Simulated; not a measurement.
Reactions of `NCSCO`.

Program: an electronic-structure code. Geometries: PBE0-D4/def2-TZVP. ΔE: electronic, gas phase. CCSD(T)/CBS adds triple-zeta CCSD(T) − MP2 to the extrapolated MP2 energy (def2 sets, frozen cores). This one scheme is used for every species. DFT in def2-TZVPP. For Ge, Se outer-core shells are correlated without core-valence functions, which leaves a few kJ/mol of doubt a bond. Scalar relativity is left out up to krypton. One conformer a species, not always the lowest.

| reaction | r2SCAN-D4 (eV) | CCSD/CBS(def2) (eV) | CCSD(T)/CBS(def2) (eV) |
| --- | --- | --- | --- |
| `NCSCO` + `[AlH2][SH]` → `NC[S][AlH2]` + `OCS` | 0.42 | 0.37 | 0.37 |
| `NCSCO` + `C[SeH]` → `C[Se]CO` + `NCS` | 0.11 | 0.07 | 0.07 |
| `NCSCO` + `[NH2][GeH3]` → `OC[NH][GeH3]` + `NCS` | 0.31 | 0.23 | 0.25 |
| `NCSCO` + `CBO` → `CBOCN` + `OCS` | 0.51 | 0.45 | 0.48 |

Largest T1 diagnostic: 0.012, for `CBO`.

Wall times of runs on species here: PBE0-D4/def2-TZVP vibrational analysis (7 runs), 32 s to 3.1 min each. They ran on 2 threads of various Arm Neoverse and Intel Xeon processors (where recorded). Some shared hosts; development build.
